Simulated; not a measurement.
C2+, configuration [He] 2s2.

All-electron calculation, scalar-relativistic Kohn-Sham, LB94 model potential, spin-unpolarised, spherical densities, finite nucleus; Fermi nuclear charge, rms radius 2.4702 fm. Program: a radial shooting solver on a logarithmic mesh with Libxc functionals.

Energy parts (hartree):
kinetic: 36.52584
electron-nucleus: -80.70119
Hartree: 12.07338
(The LB94 potential has no energy functional, so no total or exchange-correlation energy is given.)

Orbitals (lengths in bohr, moments of r in powers of bohr; r(90%) holds 90 % of the orbital's charge):
orbital  occ.  eigenvalue (hartree)  r(90%)
1s          2             -12.18909   0.479
2s          2              -1.70253    2.13
2p          0              -1.42288    2.12
3s          0              -0.63484    5.05
3d          0              -0.50546    5.00

The highest occupied level is 2s at -46.328 eV. Summed over all electrons, <r^2> = 4.597 bohr^2, which gives a Langevin (diamagnetic) susceptibility term of -3.64 x 10^-6 cm^3/mol.

Timing: the calculation behind this took 0.82 s of wall time on one thread (processor not recorded).
